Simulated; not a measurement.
Ionisation ladder of niobium, from Nb to Nb21+. Each ion is in the ground configuration listed by NIST, and IE = E(next ion) - E(this ion). Method: non-relativistic Kohn-Sham, LDA (Slater exchange, Perdew-Wang correlation), spin-unpolarised, spherical densities, point nucleus; relativity is left out, which matters for an element this heavy; computed with a radial shooting solver on a logarithmic mesh with Libxc functionals.

species      configuration  IE, Delta-SCF (eV)  -e(HOMO) (eV)  HOMO  <r> HOMO (bohr)  IE, NIST (eV)       kind  error (eV)
Nb            [Kr] 4d4 5s1               6.571          3.408    4d             2.17          6.759       exp.      -0.187
Nb+               [Kr] 4d4              14.476          9.681    4d             2.04         14.320  semi-emp.      +0.156
Nb2+              [Kr] 4d3              25.270         19.594    4d             1.83         25.040  semi-emp.      +0.230
Nb3+              [Kr] 4d2              37.547         31.189    4d             1.70          37.61       exp.      -0.064
Nb4+              [Kr] 4d1              51.023         44.102    4d             1.59         50.573       exp.      +0.451
Nb5+                  [Kr]              102.50         93.712    4p             1.23         102.07  semi-emp.        +0.4
Nb6+     [Ar] 3d10 4s2 4p5              120.49         111.39    4p             1.21          119.1       exp.        +1.4
Nb7+     [Ar] 3d10 4s2 4p4              139.08         129.69    4p             1.18            136     theory        +3.1
Nb8+     [Ar] 3d10 4s2 4p3              158.22         148.56    4p             1.15            159  semi-emp.        -1.0
Nb9+     [Ar] 3d10 4s2 4p2              177.84         167.95    4p             1.13            180     theory        -2.2
Nb10+    [Ar] 3d10 4s2 4p1              197.85         187.79    4p             1.11          200.3  semi-emp.        -2.4
Nb11+        [Ar] 3d10 4s2              244.01         233.40    4s             1.04          246.1  semi-emp.        -2.1
Nb12+        [Ar] 3d10 4s1              264.96         254.60    4s             1.02         268.59       exp.        -3.6
Nb13+            [Ar] 3d10              486.67         461.90    3d            0.421            483  semi-emp.        +4.2
Nb14+             [Ar] 3d9              537.34         511.72    3d            0.412            530     theory        +7.3
Nb15+             [Ar] 3d8              589.69         563.24    3d            0.404            581     theory        +8.7
Nb16+             [Ar] 3d7              643.69         616.42    3d            0.396            636     theory        +7.7
Nb17+             [Ar] 3d6              699.30         671.23    3d            0.389            688     theory       +11.3
Nb18+             [Ar] 3d5              756.50         727.64    3d            0.381            758     theory        -1.5
Nb19+             [Ar] 3d4              815.26         785.62    3d            0.375            816     theory        -0.7
Nb20+             [Ar] 3d3              875.54         845.15    3d            0.368            877     theory        -1.5
Nb21+             [Ar] 3d2              937.32         906.18    3d            0.362            940     theory        -2.7

Reference values: NIST Atomic Spectra Database (exp. = measured, semi-emp. = semi-empirical, theory = theoretical value adopted there). Errors are taken from the NIST values before rounding. The ionisation energy per charge of the ion left behind rises most, in proportion, at Nb13+ ([Ar] 3d10), from 20.381 to 34.762 eV. Against the entries that are not theoretical the mean signed error is -0.1 % and the largest -2.8 %. Relativity is left out here, which matters for elements this heavy. Spin polarisation and multiplet splitting are left out, so open shells lie too high by an amount that depends on their filling.

Beside tabulated values, note that spin-unpolarised runs miss the spin-polarisation part of the exchange energy of open shells.

Run times: 23 timed runs behind this needed 0.06 to 3.6 s of wall time each (median 0.08 s), on one thread (processor not recorded).
